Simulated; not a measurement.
Reactions of `CC(C)CCS`.

Isolated molecules relaxed with PBE0-D4/def2-TZVP; ΔE leaves out vibrations. CBS: MP2 limit from def2 TZ/QZ plus the TZ coupled-cluster correction, frozen cores. This one scheme is used for every species, atoms too. DFT in def2-TZVPP. B3LYP here is the variant with VWN-RPA as its local correlation; programs differ in this. Open shells (•) are unrestricted, without spin–orbit coupling. Spin–orbit coupling would lower the free atoms: a little for C, S. def2 core potentials past Kr. Bonds to As, Sn are less sure, by a few kJ/mol each and by 10 to 20 or more in all where they break to atoms, as the def2 sets lack core-valence functions. Scalar relativity is left out up to krypton. One conformer a species, not always the lowest.

```csv
reaction,CCSD(T)/CBS(def2) (eV)
`CC(C)CCS` → 5 C• + 12 H• + S•,71.75
`CC(C)CCS` + H₂ → `CCCCS` + CH₄,-0.65
`CC(C)CCS` + `[OH][SnH2][F]` → `CC(C)[O][SnH2][F]` + `CCS`,0.32
`CC(C)CCS` → `[CH2]` (triplet) + `CC(C)CS`,?
`CC(C)CCS` + `[SiH3][AsH2]` → `C[AsH][SiH3]` + `CCCCS`,?
`CC(C)CCS` + NH₃ → `CC(C)CN` + CH₃SH,0.43
`CC(C)CCS` → `CCSC(C)C`,?
`CC(C)CCS` + `C[CH](C)[SnH2][CH](C)C` → `C[CH](C)[SnH]([CH](C)C)[CH](C)C` + `CCS`,-0.16
`CC(C)CCS` → `[CH2]` (triplet) + `CCCCS`,4.56
`CC(C)CCS` + silanol → `[SiH3]OCCS` + propane,0.51
```

Q: Fill in the missing values. (Best estimate.)

A: Computed: `CC(C)CCS` → `[CH2]` (triplet) + `CC(C)CS`: +4.50 eV; `CC(C)CCS` + `[SiH3][AsH2]` → `C[AsH][SiH3]` + `CCCCS`: -0.04 eV; `CC(C)CCS` → `CCSC(C)C`: +0.04 eV.

Largest T1 diagnostic: 0.014, for `[OH][SnH2][F]`.

Wall times of runs on species here (2 to 32 atoms): PBE0-D4/def2-TZVPP single point (20 runs), 0.05 to 17 s each on 2 to 11 threads, plus one NVIDIA H100 GPU for 6 of the runs; PBE0-D4/def2-TZVP vibrational analysis (14 runs), 0.15 s to 4.7 min each on 2 to 4 threads. They ran on various AMD EPYC, Arm Neoverse and Intel Xeon processors (where recorded). Some hosts and some GPUs were shared, so the times are rough. The program was a development build.
